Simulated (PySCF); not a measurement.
`C=C(C)S[C@H](C)CF`. The geometry is computed with GFN2-xTB (gas phase).

```
atom  x, y, z in Å
C1    -1.5696   -0.7467   -1.1306
C2    -1.6126   -0.3081    0.1178
C3    -2.8741   -0.1940    0.9142
S4    -0.2186    0.2199    1.0819
C5     1.2475   -0.0526    0.0170
C6     2.4753   -0.1872    0.9037
C7     1.3741    1.1177   -0.9499
F8     2.3233    0.8386   -1.9040
H9    -2.4767   -1.0517   -1.6238
H10   -0.6719   -0.8342   -1.7142
H11   -3.7259   -0.5313    0.3303
H12   -3.0349    0.8396    1.2166
H13   -2.7995   -0.7945    1.8190
H14    1.0823   -0.9797   -0.5361
H15    3.3618   -0.2982    0.2826
H16    2.5906    0.6963    1.5287
H17    2.3842   -1.0580    1.5479
H18    0.4361    1.3100   -1.4804
H19    1.6988    2.0233   -0.4282
```

(1) Which two atoms are farthest apart?

(2) Give the dihedral angles C6–C5–C7–H19, C7–C5–C6–H15, C6–C5–C7–F8, S4–C2–C3–H13, C2–S4–C5–C6, C1–C2–C3–H12.

(3) Work out the bond lengths C1–H10, C2–S4, C5–C6, C5–H14 in Å.

(4) How far apart are these pairs, which share no bond: C1···H17, C2···H14, C3···H19, S4···H11, C7···H15, F8···H18?

(5) Write the matrix of distances between heavy atoms (Å, lower triangle).

Answers

(1) H11···H15, 7.09 Å; the next longest distance is 6.59 Å.

(2) C6–C5–C7–H19 -48° (synclinal); C7–C5–C6–H15 -57° (synclinal); C6–C5–C7–F8 70° (synclinal); S4–C2–C3–H13 -58° (synclinal); C2–S4–C5–C6 -157° (antiperiplanar); C1–C2–C3–H12 -120° (anticlinal). Dihedral signs follow IUPAC: positive where, seen along the central bond, the front bond turns clockwise onto the rear one.

(3) For C1–H10 the difference vector is (0.8977, -0.0875, -0.5836) Å, of length 1.0743 Å. C1–H10 1.074; C2–S4 1.775; C5–C6 1.520; C5–H14 1.092 Å.

(4) C1···H17 4.786 Å (5 bonds apart); C2···H14 2.853 Å (3 bonds apart); C3···H19 5.256 Å (5 bonds apart); S4···H11 3.665 Å (3 bonds apart); C7···H15 2.734 Å (3 bonds apart); F8···H18 1.991 Å (2 bonds apart).

(5) 
```
C1    0.000
C2    1.324  0.000
C3    2.488  1.496  0.000
S4    2.767  1.775  2.693  0.000
C5    3.120  2.873  4.220  1.832  0.000
C6    4.562  4.165  5.349  2.730  1.520  0.000
C7    3.489  3.478  4.821  2.733  1.523  2.520  0.000
F8    4.274  4.571  6.002  3.970  2.375  2.993  1.374  0.000
```

Not checked by GFN2-xTB frequencies. The numbers are those of one conformer.

The PBE0/pcSseg-1 NMR shielding run behind this (19 atoms in its input) took 26 s on one thread (processor not recorded).
